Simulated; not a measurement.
Lr, configuration [Rn] 5f14 7s2 7p(up 0.875, down 0.125) (fractional occupations, a model configuration). Calculated with a radial shooting solver on a logarithmic mesh with Libxc functionals: scalar-relativistic Kohn-Sham, PBE, spin-polarised, spherical densities, point nucleus.

Unscreened Slater integrals over Kohn-Sham orbitals (cm^-1). They are taken over the spin-up orbitals.

integral,value
"F0(7p,7p)",38451
"F2(7p,7p)",20613
"F0(7p,7s)",45031
"G1(7p,7s)",22227
"F0(7p,5f)",50384
"F2(7p,5f)",5688.4
"G2(7p,5f)",1346.0
"G4(7p,5f)",1180.7
"F0(7s,7s)",59176
"F0(7s,5f)",75768
"G3(7s,5f)",3444.6
"F0(5f,5f)",202460
"F2(5f,5f)",100080
"F4(5f,5f)",65378
"F6(5f,5f)",48043

Derived for the open shells (J is the average intra-shell exchange parameter used in DFT+U). 7p: J = F2/5 = 4123 cm^-1.

The run behind this needed 0.53 s of wall time on one thread (processor not recorded).
